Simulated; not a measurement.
Isomers of C2H4FNOSi, relaxed with PBE0-D4/def2-TZVP; electronic energies, one conformer each and not always the lowest. Functionals use def2-TZVPP; CBS adds triple-zeta CCSD(T) − MP2 to the MP2 limit of def2-TZVPP and def2-QZVPP.

Question: Order them by energy at frozen-core CCSD(T)/CBS, lowest first. (Best estimate.)
A. `OC(F)=C=N[SiH3]`
B. `FC1N=C[SiH2]O1`
C. `C[SiH](F)N=C=O`
D. `O[SiH]1C=C(F)N1`
E. `N#CC(O)(F)[SiH3]`
F. `FC1([SiH3])N=CO1`
G. `N#COC(F)[SiH3]`
H. `N[Si]1(F)C=CO1`

Answer: C (0.0 kcal/mol), H (11.3 kcal/mol), D (58.1 kcal/mol), B (74.8 kcal/mol), E (110.0 kcal/mol), G (126.6 kcal/mol), A (128.1 kcal/mol), F (129.4 kcal/mol).

Question: How do r2SCAN-D4, PBE-D4, B3LYP-D4, ωB97M-V place them (kcal/mol, against `C[SiH](F)N=C=O`)? (Best estimate.)

Answer: Computed: 
| isomer | r2SCAN-D4 | PBE-D4 | B3LYP-D4 | ωB97M-V |
| --- | --- | --- | --- | --- |
| `FC1N=C[SiH2]O1` | 79.3 | 75.6 | 78.9 | 75.0 |
| `FC1([SiH3])N=CO1` | 132.0 | 124.5 | 132.9 | 128.2 |
| `O[SiH]1C=C(F)N1` | 60.7 | 57.7 | 63.3 | 57.6 |
| `N#CC(O)(F)[SiH3]` | 116.3 | 110.4 | 112.9 | 110.4 |
| `N[Si]1(F)C=CO1` | 16.9 | 17.2 | 18.9 | 12.7 |
| `N#COC(F)[SiH3]` | 131.1 | 124.7 | 127.3 | 126.3 |
| `OC(F)=C=N[SiH3]` | 128.3 | 120.9 | 125.1 | 126.5 |

B3LYP here is the variant with VWN-RPA as its local correlation; programs differ in this.

Wall times of runs on species here (10 atoms): PBE-D4/def2-TZVPP single point (8 runs), 1.1 to 2.8 s each; PBE0-D4/def2-TZVP vibrational analysis (3 runs), 2.2 to 3.1 min each. They ran on 4 threads of various AMD EPYC, Arm Neoverse and Intel Xeon processors (where recorded). Some hosts were shared, so the times are rough. The program was a development build.
